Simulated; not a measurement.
Reactions of `[AlH2][Cl]`.

Program: an electronic-structure code. Geometries: PBE0-D4/def2-TZVP. ΔE: electronic, gas phase. CCSD(T)/CBS adds triple-zeta CCSD(T) − MP2 to the extrapolated MP2 energy (def2 sets, frozen cores). Small cases extrapolate CCSD(T) itself. DFT in def2-TZVPP. Open shells (•) are unrestricted, without spin–orbit coupling. Spin–orbit coupling would lower the free atoms: a little for Al, Cl. Elements past krypton have def2 core potentials. Bonds to Sn, Te are less sure, by a few kJ/mol each and by 10 to 20 or more in all where they break to atoms, as the def2 sets lack core-valence functions. One conformer a species, not always the lowest.

```json
{"reaction": "`[AlH2][Cl]` + `[CH3][AlH][NH][SiH2]Cl` → `[CH3][AlH][NH][AlH2]` + dichlorosilane", "r2SCAN-D4 (kcal/mol)": "10.1"}
{"reaction": "`[AlH2][Cl]` + `[SiH3]OBCl` → `[AlH2][BH]O[SiH3]` + Cl₂", "r2SCAN-D4 (kcal/mol)": "118.2"}
{"reaction": "`[AlH2][Cl]` + `COBS` → `SB[O][AlH][Cl]` + CH₄", "r2SCAN-D4 (kcal/mol)": "-59.6"}
{"reaction": "`[AlH2][Cl]` + `C=CCC1BC1` → `C=[CH][AlH][Cl]` + `CC1BC1`", "r2SCAN-D4 (kcal/mol)": "-11.4"}
{"reaction": "`[AlH2][Cl]` + `C/N=C(\\C)S` → `[CH3][AlH][Cl]` + `CC(=N)S`", "r2SCAN-D4 (kcal/mol)": "-19.7"}
{"reaction": "`[AlH2][Cl]` + `NB(O)F` → `OB(F)[NH][AlH2]` + HCl", "r2SCAN-D4 (kcal/mol)": "16.0"}
{"reaction": "`[AlH2][Cl]` → Al• + Cl• + 2 H•", "r2SCAN-D4 (kcal/mol)": "248.4"}
{"reaction": "`[AlH2][Cl]` + `[SiH3][SiH]1CO1` → `[Cl][AlH][SiH]1CO1` + SiH₄", "r2SCAN-D4 (kcal/mol)": "-1.8"}
{"reaction": "`[AlH2][Cl]` + `CB[TeH]` → `CB[Te][AlH2]` + HCl", "r2SCAN-D4 (kcal/mol)": "15.0"}
{"reaction": "`[AlH2][Cl]` + `C=[CH][SnH2][CH3]` → `[CH3][SnH2][AlH2]` + `C=CCl`", "r2SCAN-D4 (kcal/mol)": "38.1"}
```

(1) Give the CCSD(T)/CBS values in the same order. (Best estimate.)

Largest T1 diagnostic: 0.018, for Al•.

Extrapolated directly: `[AlH2][Cl]` → Al• + Cl• + 2 H•.

Answers

(1) Computed: 10.6, 116.1, -59.1, -10.5, -18.8, 15.4, 249.4, -1.6, 14.0, 40.7 kcal/mol.

Wall-clock times of runs on species here (2 to 15 atoms): PBE0-D4/def2-TZVPP single point (27 runs), 0.2 to 8.5 s each on 2 to 4 threads; r2SCAN-D4/def2-TZVPP single point (27 runs), 0.6 to 11 s each on 2 to 4 threads; CCSD(T)/def2-TZVPP single point (27 runs), 0.25 s to 21 min each on 2 to 4 threads, plus one NVIDIA H100 GPU for one of the runs; PBE0-D4/def2-TZVP vibrational analysis (24 runs), 1.5 s to 4 min each on 2 to 4 threads. They ran on various AMD EPYC, Arm Neoverse and Intel Xeon processors (where recorded). Some hosts and some GPUs were shared, and the program was a development build.
